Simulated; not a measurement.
Total energies of CH₂ClNSi (`N#C[SiH2]Cl`).

```xyz
6

N     0.4879    0.5815   -2.3273
C     0.2892    0.2988   -1.2287
Si    0.0016   -0.1621    0.5344
Cl   -1.9517    0.1947    0.9774
H     0.8737    0.6867    1.3675
H     0.2994   -1.5995    0.6766
```

Charge 0, multiplicity 1. Geometry: relaxed with PBE0-D4/def2-TZVP. Basis def2-TZVPP, the Gaussian-basis code of the program.

RPA on PBE orbitals: Hartree–Fock energy of these orbitals -841.97957 Eh, correlation -1.04667 Eh (frozen core).

```
             functional  energy without D4 (Eh)  D4 term (kJ/mol)
            LDA (SPW92)              -840.38845                 –
                    PBE              -843.39427             -13.0
                 revPBE              -843.67672             -36.6
                   BLYP              -843.82141             -28.4
                 r2SCAN              -843.73677              -3.0
                 B97M-V              -843.64647                 –
                   PBE0              -843.45987             -11.0
                  B3LYP              -843.88561             -21.2
                r2SCANh              -843.72733              -3.3
                r2SCAN0              -843.71404              -3.6
HSE06 (plane-wave form)              -843.44083             -10.3
                  BHLYP              -843.79555             -17.1
              CAM-B3LYP              -843.82373             -11.3
                LC-ωPBE              -843.55741                 –
                ωB97X-V              -843.70460                 –
                ωB97M-V              -843.77900                 –
                 B2PLYP              -843.53108                 –
               PBE-QIDH              -843.27945                 –
```

B3LYP takes the VWN-RPA correlation (the form of Gaussian; ORCA's B3LYP/G). HSE06 is the plane-wave form, built on full-range PBE exchange. The double hybrids freeze the cores in their second-order part.

LC-ωPBE has ω = 0.4 bohr⁻¹.

Wall-clock times of runs on this molecule (6 atoms): PBE0-D4/def2-TZVPP single point, 2.1 s; B97M-V/def2-TZVPP single point, 4.6 s; wB97X-V/def2-TZVPP single point, 4.7 s; wB97M-V/def2-TZVPP single point, 6.5 s; PBE0-D4/def2-TZVP relaxation, 15 s; PBE0-D4/def2-TZVP vibrational analysis, 52 s. They ran on 2 threads (processor not recorded). The program was a development build.
